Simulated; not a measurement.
All-electron atom: the radium ion Ra+ in [Rn] 7s1.

All-electron calculation, non-relativistic Kohn-Sham, PBEsol, spin-unpolarised, spherical densities, point nucleus; relativity is left out, which matters for an element this heavy. Program: a radial shooting solver on a logarithmic mesh with Libxc functionals.

Energy parts (eV):
| part | energy |
|---|---|
| total | -628393.64 |
| kinetic | 628248.11 |
| electron-nucleus | -1491433.04 |
| Hartree | 245678.68 |
| exchange-correlation | -10887.39 |

Orbitals (lengths in bohr, moments of r in powers of bohr; <r^-3> diverges for s and p1/2):
orbital	occ.	eigenvalue (eV)	<r>	<r^-3>
1s	2	-91542.15	0.01719	-
2s	2	-15713.01	0.07209	-
2p	6	-15177.14	0.06082	24470
3s	2	-3887.349	0.1802	-
3p	6	-3627.823	0.1711	5477
3d	10	-3142.704	0.1485	990.9
4s	2	-945.4786	0.3882	-
4p	6	-827.9984	0.3887	1376
4d	10	-609.6189	0.3875	226.2
4f	14	-309.2786	0.3806	55.90
5s	2	-199.6072	0.8206	-
5p	6	-156.2198	0.8626	303.9
5d	10	-81.9276	0.9849	39.67
6s	2	-33.7114	1.876	-
6p	6	-22.3672	2.133	45.32
7s	1	-6.9771	4.721	-

The highest occupied level is 7s at -6.977 eV. Summed over all electrons, <r^2> = 86.94 bohr^2, which gives a Langevin (diamagnetic) susceptibility term of -68.9 x 10^-6 cm^3/mol.

Run time: the calculation behind this took 0.14 s of wall time on one thread (processor not recorded).
